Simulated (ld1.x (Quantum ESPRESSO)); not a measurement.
neptunium (Np): ultrasoft pseudisation with PBEsol, fully relativistic reference atom.

```
Element                 : Np
Generator               : ld1.x (Quantum ESPRESSO) 7.5
Type                    : ultrasoft
Functional              : PBEsol
Relativity              : fully relativistic
Frozen core             : [Xe] 4f14 5d10
Valence charge          : 15
Reference configuration : 5f3 6s2 6p6 6d2 7s2 7p0
Partial waves           : 6s (bound): rcut 1.80, rcutus 2.40 bohr; 7s (bound): rcut 1.80, rcutus 2.40 bohr; 6p (bound): rcut 2.55, rcutus 2.95 bohr; 7p (bound, empty): rcut 2.55, rcutus 2.95 bohr; 6d (bound): rcut 2.55, rcutus 3.10 bohr; 6d channel at 1 Ry: rcut 2.55, rcutus 3.10 bohr; 5f (bound): rcut 1.00, rcutus 1.15 bohr; 5f channel at 1.45 Ry: rcut 1.00, rcutus 1.15 bohr
Local potential         : all-electron potential smoothed inside 2.85 bohr (lloc = -1)
Core correction         : none
Augmentation charge     : PSQ, radius 1.00 bohr
```

Open shells are filled in proportion to 2j + 1 (rel_dist='average').

All-electron outer shells of the reference configuration (PBEsol, scalar-relativistic, ld1.x):

```
shell  level (eV)  outermost node (bohr)  outermost maximum (bohr)
   5p     -221.97                   0.40                      0.69
   5d     -109.04                   0.42                      0.78
   6s      -52.91                   0.76                      1.31
   6p      -26.16                   0.87                      1.56
   5f       -7.50                   0.43                      1.00
   7s       -4.71                   1.69                      3.29
   6d       -3.09                   1.04                      2.24
   7p       -1.19                   2.12                      4.68
```

What the tests gave:

```
Configuration tests                       : test run stopped at test 1 of 7 (negative rho)
Lowest eigenvalue of the overlap operator : -8.11 (p1/2 channel); it is negative, so in a basis up to 400 Ry S is not positive definite and the file is unfit for use
Density cutoff estimated by the generator : 559 Ry
```

An occupied level of the Bessel-basis test differs from the generator's by 0.05 Ry, so cutoffs and ghosts were not judged. Its overlap operator is not positive definite in a basis up to 400 Ry (lowest eigenvalue p1/2 -8.11, p3/2 -0.48, d3/2 -1.79, d5/2 -0.33), so the file is unfit for use: the generalised eigenproblem breaks down once the basis is large enough, and its test numbers describe a broken file.

Generation and tests took about 4.4 s on one core of a shared server CPU.
